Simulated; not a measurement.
Reactions of CH6BClSSi (`S[SiH2]BCCl`).

Computed with an electronic-structure code on PBE0-D4/def2-TZVP structures; ΔE is electronic, products minus reactants. CBS: MP2 limit from def2 TZ/QZ plus the TZ coupled-cluster correction, frozen cores. This one scheme is used for every species. Functionals use def2-TZVPP. For Ge outer-core shells are correlated without core-valence functions, which leaves a few kJ/mol of doubt a bond. Scalar relativity is left out up to krypton. Each species was taken in one conformer, which may not be the lowest. Close contacts that the SMILES don't draw, and that count in the energies: Cl···B 2.14 Å in `S[SiH2]BCCl`; Cl···B 2.18 Å in `[AlH2][BH]CCl`.

```tsv
reaction	PBE-D4 (kJ/mol)	ωB97X-V (kJ/mol)	CCSD(T)/CBS(def2) (kJ/mol)
`S[SiH2]BCCl` + `O[SiH2]O` → `O[SiH2]O[SiH2]S` + `BCCl`	-88	-119	-115
`S[SiH2]BCCl` + `[F][GeH3]` → `[F][GeH2][SiH2]S` + `BCCl`	0	-10	-6
`S[SiH2]BCCl` + `N[SiH3]` → `[SiH3]N[SiH2]S` + `BCCl`	-43	-68	-66
`S[SiH2]BCCl` + `C[O][AlH2]` → `[AlH2][BH]CCl` + `CO[SiH2]S`	73	68	69
`S[SiH2]BCCl` + `C[S][AlH2]` → `CS[SiH2]S` + `[AlH2][BH]CCl`	73	73	75
`S[SiH2]BCCl` + `C=CCl` → `C=C(Cl)[SiH2]S` + `BCCl`	13	-6	-4
```

Largest T1 diagnostic: 0.012, for `C[O][AlH2]`.

Wall times of runs on species here: PBE0-D4/def2-TZVP vibrational analysis (12 runs), 15 s to 5.7 min each. They ran on 2 to 4 threads of various AMD EPYC, Arm Neoverse and Intel Xeon processors (where recorded), plus one NVIDIA H100 GPU for one of the runs. Some shared hosts and GPUs; development build.
